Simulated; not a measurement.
Species: Th. Configuration: [Rn] 6d2 7s2.

Method: Dirac Kohn-Sham, BLYP, spin-unpolarised, spherical densities, finite nucleus; open shells fill j = l - 1/2 first; Fermi nuclear charge, rms radius 5.7848 fm; computed with a radial shooting solver on a logarithmic mesh with Libxc functionals.

Energy parts (eV):
total: -721738.30
kinetic: 872801.29
electron-nucleus: -1852191.01
Hartree: 270184.42
exchange-correlation: -12533.00

Orbitals (lengths in bohr, moments of r in powers of bohr; <r^-3> diverges for s and p1/2; r(max) is where P^2 peaks):
orbital  occ.  eigenvalue (eV)    r(max)  <r^-3>       <r^4>      <r>
1s1/2       2        -109672.9  0.008453       -   2.205e-07  0.01411
2s1/2       2        -20316.59   0.05021       -  0.00003024  0.05847
2p1/2       2        -19595.48   0.03601       -  0.00001738  0.04745
2p3/2       4        -16162.07   0.04469   32630  0.00003170  0.05741
3s1/2       2        -5090.333    0.1416       -    0.001078   0.1521
3p1/2       2        -4758.525    0.1311       -   0.0009163   0.1430
3p3/2       4        -3972.221    0.1484    8015    0.001421   0.1610
3d3/2       4        -3435.358    0.1144    1423   0.0009054   0.1390
3d5/2       6        -3273.957    0.1190    1109    0.001028   0.1443
4s1/2       2        -1278.699    0.3156       -     0.02219   0.3317
4p1/2       2        -1129.477    0.3116       -     0.02271   0.3303
4p3/2       4        -926.8088    0.3455    2086     0.03399   0.3664
4d3/2       4        -685.9735    0.3337   345.2     0.03628   0.3643
4d5/2       6        -648.4816    0.3436   262.0     0.04063   0.3753
4f5/2       6        -332.5634    0.2941   63.48     0.04571   0.3677
4f7/2       8        -323.0063    0.2985   59.58     0.04834   0.3732
5s1/2       2        -280.9911    0.6610       -      0.4177   0.6982
5p1/2       2        -224.0420    0.6818       -      0.5090   0.7287
5p3/2       4        -177.5536    0.7537   476.6      0.7688   0.8078
5d3/2       4         -93.9092    0.8217   64.06       1.366   0.9139
5d5/2       6         -87.0717    0.8457   47.99       1.546   0.9423
6s1/2       2         -45.1295     1.414       -       9.996    1.538
6p1/2       2         -28.7089     1.546       -       16.39    1.721
6p3/2       4         -20.8752     1.734   77.63       27.43    1.950
7s1/2       2          -4.1635     3.532       -       565.9    4.110
6d3/2       2          -3.0677     2.389   4.938       244.3    3.096
6d5/2       0          -2.5611     2.502   3.459       318.0    3.283

The highest occupied level is 6d3/2 at -3.068 eV. Summed over all electrons, <r^2> = 110.5 bohr^2, which gives a Langevin (diamagnetic) susceptibility term of -87.5 x 10^-6 cm^3/mol. For comparison, the ionisation energy in NIST's Atomic Spectra Database is 6.307 eV (measured). In exact Kohn-Sham theory the highest level is minus the ionisation energy, but local and semilocal functionals leave it too shallow, through self-interaction and a potential that decays too fast; potentials with the right tail come closer.

Beside tabulated values, note that spin-unpolarised runs miss the spin-polarisation part of the exchange energy of open shells.

Timing: the run behind this took 0.16 s of wall time on one thread (processor not recorded).
